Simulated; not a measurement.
Reactions of CH$_{7}$BFNSi, SMILES `C[SiH](F)BN`.

Program: an electronic-structure code. Geometries: PBE0-D4/def2-TZVP. ΔE: electronic, gas phase. CCSD(T)/CBS adds triple-zeta CCSD(T) − MP2 to the extrapolated MP2 energy (def2 sets, frozen cores). This one scheme is used for every species. Functionals use def2-TZVPP. For Se outer-core shells are correlated without core-valence functions, which leaves a few kJ/mol of doubt a bond. Scalar relativity is left out up to krypton. One conformer a species, not always the lowest.

| reaction | r2SCAN-D4 (kJ/mol) | HF/CBS(def2) (kJ/mol) |
| --- | --- | --- |
| `C[SiH](F)BN` + H₂S → `C[SiH](F)S` + `BN` | -88 | -95 |
| `C[SiH](F)BN` → `BC[SiH](N)F` | 41 | 22 |
| `C[SiH](F)BN` + H₂ → `BN` + `C[SiH2]F` | -33 | -72 |
| `C[SiH](F)BN` → `C[SiH2]B(N)F` | 6 | 9 |
| `C[SiH](F)BN` + H₂ → `C[SiH2]BN` + H–F | 126 | 122 |
| `C[SiH](F)BN` + `O[SiH2][Se][SiH3]` → `NB[Se][SiH3]` + `C[SiH](F)[SiH2]O` | 13 | 16 |
| `C[SiH](F)BN` + `NC(F)S` → `C[SiH](F)F` + `NBC(N)S` | -218 | -235 |
| `C[SiH](F)BN` + HCl → `NB[SiH](F)Cl` + CH₄ | -114 | -119 |
| `C[SiH](F)BN` + H–F → `NBF` + `C[SiH2]F` | -157 | -190 |
| `C[SiH](F)BN` + SiH₄ → `C[SiH]([SiH3])BN` + H–F | 134 | 172 |

Give the CCSD(T)/CBS values in the same order. (Estimate.)

The calculation gave: -87, 36, -38, 12, 118, 16, -231, -110, -149, 132 kJ/mol.

Largest T1 diagnostic: 0.013, for `C[SiH]([SiH3])BN`.

Wall times of runs on species here (2 to 15 atoms): PBE0-D4/def2-TZVPP single point (22 runs), 0.05 to 9.1 s each; PBE0-D4/def2-TZVP vibrational analysis (19 runs), 0.15 s to 11 min each. They ran on 2 to 4 threads of various AMD EPYC, Arm Neoverse and Intel Xeon processors (where recorded). Some hosts were shared with other jobs. The program was a development build.
